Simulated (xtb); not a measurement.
xtb input:

```bash
xtb mol.xyz --gfn 2 --sp --chrg -1 --uhf 0
```
mol.xyz:
```
5

B     -0.67550948     0.14887937    -0.00613855
N      0.63011679    -0.09718899     0.00592163
H     -1.44672840    -0.78084810    -0.01830614
H     -1.10635803     1.26961877    -0.00524130
H      1.51981634    -0.55284460     0.01278881
```

Predict the final energy.

-5.81230 Eh (GFN2-xTB).

This state (charge -1, singlet) is run at the relaxed geometry of the species with charge 0 and multiplicity 2.
